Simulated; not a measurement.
Effect of the nuclear size on the fermium ion Fm+, [Rn] 5f12 7s1. Calculated with a radial shooting solver on a logarithmic mesh with Libxc functionals: Dirac Kohn-Sham, relativistic LDA (MacDonald-Vosko exchange, VWN5 correlation), spin-unpolarised, spherical densities, finite nucleus; open shells are shared between the two j in proportion to 2j + 1; Fermi nuclear charge, rms radius 5.89 fm. The rms radius is varied about that value; shifts are against it.

rms radius (fm)  total energy shift (eV)  density at nucleus (e/bohr^3)  1s1/2 shift (meV)  2s1/2 shift (meV)  5p1/2 shift (meV)  6s1/2 shift (meV)  6p1/2 shift (meV)  7s1/2 shift (meV)  7p1/2 (empty) shift (meV)
4.7435                              -283                      1.385e+07            -106000             -19500              -32.5              -68.8              -3.04              -5.87                      0.926
5.5733                             -79.1                      1.239e+07             -29600              -5450              -9.13              -19.2             -0.856              -1.64                      0.258
5.8852                                 0                      1.194e+07              0.000              0.000              0.000              0.000              0.000              0.000                      0.000
6.4443                               145                      1.121e+07              54300               9990               16.8               35.3               1.58               3.01                     -0.473
6.9916                               291                      1.059e+07             109000              20000               33.8               70.7               3.19               6.03                     -0.946

Slopes of the eigenvalues against <r^2> in GHz/fm^2, as finite differences over the two radii next to the reference (eigenvalue slopes, not the field-shift constants of lines): 1s1/2 1940000, 2s1/2 356000, 5p1/2 599, 6s1/2 1260, 6p1/2 56.3, 7s1/2 107, 7p1/2 (empty) -16.9.

Time and hardware: 5 timed runs behind this took 0.29 to 0.3 s of wall time each (median 0.3 s), on one thread (processor not recorded).
